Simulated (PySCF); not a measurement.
MZn cations for M along the halogens

MP2 with double-zeta basis sets in PySCF, for the lowest determinant that a PBE0 search found; no spin–orbit coupling. De refers to high-spin ground-configuration atoms (the charge goes to the atom of lower measured ionisation energy or higher electron affinity, which is not always the lowest computed limit).

```tsv
M	basis	reference, frozen orbitals	charged atom	state (unpaired electrons)	Re (Å)	ωe (cm⁻¹)	De (eV)
F	x2c-SVPall	RHF, 6	Zn+	singlet (closed shell)	1.726	724	2.95
Cl	x2c-SVPall	RHF, 10	Zn+	singlet (closed shell)	2.062	480	2.53
Br	pcseg-1	RHF, 14	Zn+	singlet (closed shell)	2.190	367	2.37
I	def2-SVP	RHF, 9	Zn+	singlet (closed shell)	2.392	282	1.98
At	def2-SVP	RHF, 9	At+	singlet (closed shell)	2.487	247	n/a
```

The shortest bond is that of ZnF⁺ (1.726 Å), the longest that of ZnAt⁺ (2.487 Å).

The rows differ in basis set, which adds steps of its own.

Relativity is treated differently too: F spin-free X2C; Cl spin-free X2C; Br no relativity; I scalar-relativistic core potentials; At scalar-relativistic core potentials.

De is n/a where a free atom or ion gave no sound limit at this level.

Down a group bonds as a rule get longer and wavenumbers fall, partly through the reduced mass; this series shows no clear exception.

Correlated steps freeze the inner cores (6 to 14 orbitals); shallow outer-core shells are correlated. Correlated levels converge slowly with the basis: in double zeta they bind strong bonds too weakly, by up to about 1 eV, and carry superposition errors of some tenths. These are scalar-relativistic numbers at best; spin–orbit coupling would shift them, the dissociation energy most. For an ion De counts to the pair picked by the measured ionisation energies or electron affinities, which need not be the lowest pair at this level. Where the molecule has an RHF reference, its open-shell atoms are computed with UHF.
